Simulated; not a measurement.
Consider the redistribution: `CBC[SiH2]O` + `CO[Si](F)(Cl)Cl` → `O[SiH2]O[Si](F)(Cl)Cl` + `CBCC`.

Calculated with an electronic-structure code (gas phase, PBE0-D4/def2-TZVP geometries, no zero-point term in ΔE). CCSD(T)/CBS adds triple-zeta CCSD(T) − MP2 to the extrapolated MP2 energy (def2 sets, frozen cores). One conformer a species, not always the lowest.

`CBC[SiH2]O`:

Z-matrix (Å, degrees):
```
C
B 1 1.559
H 1 1.092 2 115.3
H 1 1.097 2 110.5 3 -123.9
H 1 1.098 2 108.9 3 121.9
C 2 1.546 1 123.3 3 -1.3
H 2 1.204 1 118.0 3 176.3
Si 6 1.868 2 110.9 1 89.1
H 6 1.096 2 113.3 1 -27.3
H 6 1.095 2 113.8 1 -153.8
O 8 1.651 6 106.1 2 -179.6
H 8 1.490 6 110.8 2 -59.5
H 8 1.490 6 111.3 2 60.2
H 11 0.958 8 117.4 6 -177.9
```

`CO[Si](F)(Cl)Cl`:

Z-matrix (Å, degrees):
```
C
O 1 1.418
H 1 1.093 2 110.8
H 1 1.093 2 110.9 3 -121.6
H 1 1.089 2 107.5 3 119.2
Si 2 1.604 1 126.7 3 66.4
Cl 6 2.012 2 108.1 1 175.2
F 6 1.581 2 111.1 1 -65.7
Cl 6 2.028 2 111.5 1 52.9
```

`O[SiH2]O[Si](F)(Cl)Cl`:

```xyz
10

O     1.657    0.914   -1.184
Si    0.062    1.118   -0.902
O    -0.583   -0.180   -0.120
Si   -0.536   -1.163    1.138
F     0.413   -2.382    0.819
Cl    0.188   -0.229    2.779
Cl   -2.380   -1.895    1.505
H     1.937    0.276   -1.841
H    -0.049    2.306   -0.035
H    -0.710    1.235   -2.159
```

`CBCC`:

Z-matrix (Å, degrees):
```
C
B 1 1.558
H 1 1.102 2 106.0
H 1 1.094 2 112.7 3 -114.0
H 1 1.092 2 115.8 3 118.6
C 2 1.561 1 125.2 3 -104.1
H 2 1.205 1 117.9 3 73.8
C 6 1.522 2 118.8 1 -1.0
H 6 1.101 2 106.8 1 125.1
H 6 1.102 2 106.1 1 -126.3
H 8 1.093 6 112.0 2 179.8
H 8 1.093 6 111.4 2 59.5
H 8 1.093 6 111.4 2 -59.9
```

| species | HF/def2-QZVPP energy (Eh) |
| --- | --- |
| `CBC[SiH2]O` | -469.61893 |
| `CO[Si](F)(Cl)Cl` | -1422.25640 |
| `O[SiH2]O[Si](F)(Cl)Cl` | -1748.35370 |
| `CBCC` | -143.58633 |

(1) Work out ΔE.

Largest T1 diagnostic among the species: 0.011.

## Answers

(1) ΔE = (-1748.35370) + (-143.58633) − (-469.61893) − (-1422.25640) = -0.06470 Eh = -169.9 kJ/mol. CCSD(T)/CBS gives -157.8 kJ/mol.

In def2-TZVPP, CCSD(T) changes the Hartree–Fock value by +12.3 kJ/mol (the triples alone add +2.8 kJ/mol) and MP2 changes it by +8.4 kJ/mol. From PBE to PBE0 (25 % exact exchange), in def2-TZVPP and without D4, ΔE moves by −7.0 kJ/mol.

Wall-clock times of runs on species here (9 to 14 atoms): PBE0-D4/def2-TZVPP single point (4 runs), 2.4 to 7.5 s each on 2 to 4 threads, plus one NVIDIA H100 GPU for one of the runs; MP2/def2-QZVPP single point (4 runs), 4.6 to 33 s each on 2 to 4 threads, plus one NVIDIA H100 GPU for one of the runs; CCSD(T)/def2-TZVPP single point (4 runs), 9 s to 5.4 min each on 2 to 4 threads, plus one NVIDIA H100 GPU for one of the runs; PBE0-D4/def2-TZVP vibrational analysis (3 runs), 1.7 to 3 min each on 2 to 4 threads. They ran on AMD EPYC 7R13 or virtual AMD Turin (where recorded). Some hosts and some GPUs were shared, and the program was a development build.
